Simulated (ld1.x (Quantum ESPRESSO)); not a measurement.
**Scattering properties, PAW potential for Pu**

Pu, PAW, made with ld1.x (Quantum ESPRESSO) 7.5 (LDA (PZ), scalar-relativistic). Core [Xe] 4f14 5d10, reference 5f6 6s2 6p6 6d0 7s2 7p0. Waves: 6s (bound): rcut 1.80, rcutus 2.15 bohr; 7s (bound): rcut 1.80, rcutus 2.15 bohr; 6p (bound): rcut 3.15, rcutus 3.60 bohr; 7p (bound, empty): rcut 3.15, rcutus 3.60 bohr; 6d (bound, empty): rcut 1.90, rcutus 2.60 bohr; 6d channel at 0.7 Ry: rcut 1.90, rcutus 2.60 bohr; 5f (bound): rcut 0.90, rcutus 1.20 bohr; 5f channel at 1.65 Ry: rcut 0.90, rcutus 1.20 bohr. Local part: all-electron potential smoothed inside 2.05 bohr (lloc = -1). Core correction: Bessel-smoothed model core inside 1.10 bohr. Augmentation charge: BG, radius 1.00 bohr.

The phase is arctan(r·u′/u) with u = r·R(r), unwrapped; energies in Ry, scanned from -6 to 5 Ry. A pole is an energy at which the radial function vanishes at the test radius. The pseudo phase is shifted by a multiple of π to meet the all-electron one at the reference energy, and phase errors are pseudo minus all-electron; the curves can meet again beyond the range given. Levels narrower than the energy grid can be missing from the lists of poles.

| channel | radius (bohr) | reference energy (Ry) | poles, all-electron | poles, pseudo | unbroken range about the reference energy with phases within 0.05 rad | phase error 1 Ry above the reference energy (rad) |
| --- | --- | --- | --- | --- | --- | --- |
| s | 3.91 | -0.30 | -3.61, 0.60, 4.82 | -3.61, 0.58, 2.34 | below 1.4 | -0.006 |
| p | 3.91 | -0.08 | -1.62, 1.65 | -1.62, -1.02, 1.06 | -0.6 to 0.1 | -0.132 |
| d | 3.91 | -0.11 | 0.27, 3.36 | 0.27, 3.33 | below 4.7 | -0.000 |
| f | 3.91 | -0.16 | -0.13, 2.21 | -0.13, 2.21 | the whole range | +0.000 |

The ghost test of this file was not conclusive. Its overlap operator is not positive definite in a basis up to 400 Ry (lowest eigenvalue p -0.56), so the file is unfit for use: the generalised eigenproblem breaks down once the basis is large enough, and its test numbers describe a broken file.

Phases in the d channel:

```tsv
E (Ry)	all-electron	pseudo
-6.00	1.465	1.465
-5.48	1.460	1.460
-4.96	1.455	1.455
-4.44	1.448	1.448
-3.92	1.440	1.440
-3.40	1.430	1.430
-2.88	1.417	1.417
-2.36	1.399	1.399
-1.84	1.374	1.374
-1.32	1.333	1.333
-0.80	1.239	1.239
-0.28	0.606	0.606
0.24	-1.550	-1.550
0.76	-1.786	-1.786
1.28	-2.190	-2.190
1.80	-4.057	-4.060
2.32	-4.527	-4.529
2.84	-4.648	-4.650
3.36	-4.713	-4.716
3.88	-4.765	-4.772
4.40	-4.826	-4.847
4.92	-4.937	-5.042
```

Cost: the run behind this took 2.4 s (wall time) on one thread (processor not recorded).
